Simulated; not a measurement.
Reactions of C$_{2}$H$_{4}$ClNOSi, SMILES `CO[SiH](Cl)C#N`.

Isolated molecules relaxed with PBE0-D4/def2-TZVP; ΔE leaves out vibrations. CCSD(T)/CBS is the MP2 limit (def2-TZVPP, def2-QZVPP) plus CCSD(T) − MP2 in def2-TZVPP, frozen cores. This one scheme is used for every species, atoms too. Functionals use def2-TZVPP. No spin–orbit coupling; open shells (•) take unrestricted orbitals. Spin–orbit coupling would lower the free atoms: a little for Cl. def2 core potentials past Kr. Bonds to Ge, I are less sure, by a few kJ/mol each and by 10 to 20 or more in all where they break to atoms, as the def2 sets lack core-valence functions. Scalar relativity is left out up to krypton. Each species was taken in one conformer, which may not be the lowest.

```tsv
reaction	HF/CBS(def2) (kcal/mol)	ωB97M-V (kcal/mol)	PBE-D4 (kcal/mol)	CCSD/CBS(def2) (kcal/mol)	CCSD(T)/CBS(def2) (kcal/mol)
`CO[SiH](Cl)C#N` → `C[Si](O)(Cl)C#N`	-22.9	-27.0	-26.7	-26.6	-26.8
`CO[SiH](Cl)C#N` + H₂S → `CO[SiH](S)Cl` + `C#N`	-2.5	-4.9	-5.8	-4.7	-4.9
`CO[SiH](Cl)C#N` + H₂ → `N#C[SiH2]Cl` + CH₃OH	19.9	23.0	21.2	22.0	22.9
`CO[SiH](Cl)C#N` + `C[CH](C)[GeH3]` → `CO[SiH](C)Cl` + `C[CH]([GeH3])C#N`	-3.2	-3.4	-4.6	-2.2	-2.1
`CO[SiH](Cl)C#N` → `COC#N` + `[SiH]Cl`	96.6	96.3	90.5	99.7	99.8
`CO[SiH](Cl)C#N` → `O[SiH](Cl)C1=CN1`	72.0	59.6	52.8	61.1	59.6
`CO[SiH](Cl)C#N` + `C=C` → `C=CC#N` + `CO[SiH2]Cl`	9.3	10.0	6.8	10.3	10.3
`CO[SiH](Cl)C#N` + HI → `CO[SiH](Cl)I` + `C#N`	-8.3	-9.6	-10.5	-10.7	-10.9
`CO[SiH](Cl)C#N` → Cl• + `CO[SiH]C#N`•	88.3	117.5	112.3	114.8	117.0
`CO[SiH](Cl)C#N` + H–F → `N#C[SiH](F)Cl` + CH₃OH	-7.9	-5.6	-5.4	-5.2	-4.8
```

Largest T1 diagnostic: 0.019, for `CO[SiH]C#N`•.

Wall-clock times of runs on species here (2 to 14 atoms): PBE-D4/def2-TZVPP single point (22 runs), 0.1 to 7 s each on 2 to 4 threads; PBE0-D4/def2-TZVP vibrational analysis (19 runs), 0.15 s to 12 min each on 2 to 4 threads, plus one NVIDIA H100 GPU for 2 of the runs. They ran on various AMD EPYC, Arm Neoverse and Intel Xeon processors (where recorded). Some hosts and some GPUs were shared with other jobs. The program was a development build.
